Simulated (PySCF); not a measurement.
What does the PBE0-D3(BJ)/def2-SVP structure of InChI=1S/C6H8Cl2O2/c1-4(9)2-5(10)3-6(7)8/h6H,2-3H2,1H3 look like in three dimensions?

```xyz
18
C6H8Cl2O2 angstrom
C      2.6927   -0.4474    0.8121
C      1.6703    0.4905    0.2420
O      1.4462    1.5883    0.6885
C      0.8374   -0.0564   -0.9187
C     -0.4391   -0.6011   -0.3013
O     -0.4964   -1.7242    0.1341
C     -1.5626    0.3977   -0.1572
C     -2.8153   -0.1998    0.4374
Cl    -3.6278   -1.2436   -0.7528
Cl    -3.9098    1.0857    1.0002
H      3.1360   -0.0219    1.7205
H      3.4797   -0.6403    0.0656
H      2.2144   -1.4165    1.0278
H      1.3507   -0.8800   -1.4318
H      0.6267    0.7691   -1.6111
H     -1.1785    1.2089    0.4879
H     -1.7882    0.8672   -1.1274
H     -2.5845   -0.8369    1.2987
```

Orientation and origin are arbitrary. Atoms count from 1 in this order. The C–C distances run from 1.500 Å (C1–C2, drawn single) to 1.530 Å (C2–C4, drawn single), a spread of 0.030 Å. Of the pairs four or more bonds apart, O6···H18 is among the closest relative to their van der Waals radii: 2.55 Å, 94 % of the sum of Bondi's values.

Bonds between heavy atoms (Å): C1–C2 1.500, C2=O3 1.206, C2–C4 1.530, C4–C5 1.519, C5=O6 1.206, C5–C7 1.510, C7–C8 1.510, C8–Cl9 1.779, C8–Cl10 1.780.

Method used: PBE0-D3(BJ)/def2-SVP geometry optimisation, gas phase (PySCF).

Point group: C1 (no symmetry element, even within 0.4 Å). PBE0-D3(BJ)/def2-SVP frequencies: not computed here. One conformer, not necessarily the lowest (C1–C2–C4–C5 95°, C2–C4–C5–O6 -86°, C4–C5–C7–C8 179°, C5–C7–C8–Cl9 -73°).

The PBE0-D3(BJ)/def2-SVP geometry optimisation behind this (18 atoms in its input) took 3.7 min of wall time on one thread (processor not recorded).
